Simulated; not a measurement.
Start from `C=C(C)I` and change one atom or group to get `C=C(I)NC`.

PBE0-D4/def2-TZVP geometries, multiplicity 1. Each molecule was computed in one conformer, which needn't be the lowest.

Elements past krypton have def2 core potentials.  Spin–orbit coupling is left out; it splits and shifts lone-pair levels of the heavy atoms by tenths of an eV.

| property | `C=C(C)I` |
| --- | --- |
| HOMO energy (B3LYP/def2-TZVPP) / eV | -6.74 |
| LUMO energy (B3LYP/def2-TZVPP) / eV | -0.89 |
| HOMO energy (ωB97M-V/def2-TZVPP) / eV | -9.08 |
| HOMO energy (PBE/def2-TZVPP) / eV | -5.89 |
| size of the dipole moment (ωB97M-V/def2-TZVPP) / D | 1.56 |
| HOMO–LUMO gap (B3LYP/def2-TZVPP) / eV | 5.85 |

Task: Give the same properties after the change, and the shifts. (Best estimate.)

Result: the program gave:
| property | `C=C(I)NC` | shift |
| --- | --- | --- |
| HOMO energy (B3LYP/def2-TZVPP) / eV | -6.01 | 0.73 |
| LUMO energy (B3LYP/def2-TZVPP) / eV | -1.03 | -0.14 |
| HOMO energy (ωB97M-V/def2-TZVPP) / eV | -8.39 | 0.69 |
| HOMO energy (PBE/def2-TZVPP) / eV | -5.10 | 0.79 |
| size of the dipole moment (ωB97M-V/def2-TZVPP) / D | 2.13 | 0.57 |
| HOMO–LUMO gap (B3LYP/def2-TZVPP) / eV | 4.98 | -0.87 |

With PBE0 the HOMO rises by 0.74 eV and the LUMO falls by 0.14 eV, so the gap narrows by about 0.88 eV. PBE moves the HOMO by 0.79 eV and ωB97M-V by 0.69 eV. Dipoles are sizes alone; their direction can turn.

B3LYP here is the variant with VWN-RPA as its local correlation; programs differ in this.

Positive LUMOs are unbound, so they and the gaps depend on the basis.

Wall-clock times of runs on species here (9 to 11 atoms): PBE0-D4/def2-TZVPP single point (2 runs), 2.2 to 2.9 s each; wB97M-V/def2-TZVPP single point (2 runs), 9 to 11 s each; PBE0-D4/def2-TZVP relaxation (2 runs), 18 to 41 s each. They ran on 4 threads of Arm Neoverse V1 or Intel Xeon Platinum 8375C. The hosts were shared with other jobs. The program was a development build.
